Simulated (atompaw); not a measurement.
## Pseudopotential generation for phosphorus: PAW (atompaw), LDA (PW92), scalar-relativistic.

* Element: P (Z = 15)
* Generator: atompaw 4.2.0.5
* Type: PAW
* Functional: LDA (PW92)
* Relativity: scalar-relativistic
* Frozen core: [He]
* Valence charge: 13
* Reference configuration: 2s2 2p6 3s2 3p3
* Partial waves: 2s (bound): rc 0.80 bohr; 3s (bound): rc 0.80 bohr; 2p (bound): rc 0.65 bohr; 3p (bound): rc 0.80 bohr; 3d channel at 0.1 Ry: rc 0.80 bohr; 3d channel at 0.8 Ry: rc 0.80 bohr
* Local potential: ultrasoft scheme with l = 3 at 0 Ry, radius 0.70 bohr
* Core correction: smooth core density matched at 0.75 bohr
* Augmentation charge: besselshape compensation charge, radius 0.75 bohr; PAW radius 0.80 bohr; waves and projectors: custom polynom gramschmidtortho

(1) Estimate the cutoffs (Ry, on a coarse ladder) from which the occupation-weighted sum of valence levels, in a spherical-Bessel basis at the reference potential, stays within 10 and 1 mRy of its value at 400 Ry.

(2) What does a ghost test show?

(3) Is the overlap operator S = 1 + Σ q|β⟩⟨β| positive definite (Bessel basis up to 400 Ry)?

(4) Which valence shell sets the plane-wave cutoff?

Answers

(1) 300 Ry and over 300 Ry.

(2) No extra level below or beside the all-electron valence levels (s, p, d, f tested).

(3) Yes: its lowest eigenvalue is 0.63 (p channel).

(4) 2p: its level needs 300 Ry to come within 1 mRy, against 110 Ry for 3p.

Timing: the atompaw run behind this took 3.1 s of wall time on one thread (processor not recorded).
